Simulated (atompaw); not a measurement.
How hard is this einsteinium PAW (atompaw) potential?

* Element: Es (Z = 99)
* Generator: atompaw 4.2.0.5
* Type: PAW
* Functional: PBE
* Relativity: scalar-relativistic
* Frozen core: [Xe] 4f14 5d10 6s2
* Valence charge: 19
* Reference configuration: 5f11 6p6 6d0 7s1.5 7p0 (charge +0.5)
* Partial waves: 7s (bound): rc 3.00 bohr; 7s channel at 3.45 Ry: rc 3.00 bohr; 6p (bound): rc 2.45 bohr; 7p (bound, empty): rc 2.70 bohr; 6d (bound, empty): rc 3.00 bohr; 6d channel at 0.4 Ry: rc 3.00 bohr; 5f (bound): rc 0.85 bohr; 5f channel at 4.2 Ry: rc 0.85 bohr
* Local potential: troulliermartins scheme with l = 4 at 0 Ry, radius 2.65 bohr
* Core correction: smooth core density matched at 2.65 bohr
* Augmentation charge: besselshape compensation charge, radius 2.30 bohr; PAW radius 3.00 bohr; waves and projectors: custom rrkj vanderbiltortho

The pseudo-atom Hamiltonian at the reference potential is diagonalised in spherical Bessel functions j_l(qr) that vanish at 20 bohr, with q² up to the cutoff. All-electron valence levels (Ry): 7s -0.4878, 6p -2.0402, 7p -0.2113, 6d -0.2438, 5f -0.5691.

Task: How do the lowest levels (Ry) of each channel move with the cutoff, and are there ghosts?

Result:

| cutoff (Ry) | s #1 | s #2 | p #1 | p #2 | d #1 | f #1 | Σ f·Δε (mRy) |
| --- | --- | --- | --- | --- | --- | --- | --- |
| 8 | -2.5382 | -0.4878 | -2.0201 | -0.1902 | -0.2401 | 0.0196 | 6595.0 |
| 25 | -2.6026 | -0.4878 | -2.0402 | -0.2112 | -0.2438 | 0.0194 | 6472.3 |
| 50 | -2.6036 | -0.4878 | -2.0402 | -0.2113 | -0.2438 | -0.3904 | 1964.3 |
| 100 | -2.6036 | -0.4878 | -2.0402 | -0.2113 | -0.2438 | -0.4776 | 1004.6 |
| 180 | -2.6036 | -0.4878 | -2.0402 | -0.2113 | -0.2438 | -0.5663 | 29.5 |
| 400 | -2.6036 | -0.4878 | -2.0402 | -0.2113 | -0.2438 | -0.5689 | 0.0 |

Result: ghost state, extra bound levels that the all-electron valence spectrum of the same l lacks: s at -35.4 eV (a true bound ghost makes a file unfit for plane-wave use); 10 mRy is reached at 260 Ry and 1 mRy at over 300 Ry.

Time and hardware: the atompaw run behind this took 11 s of wall time on one thread (processor not recorded).
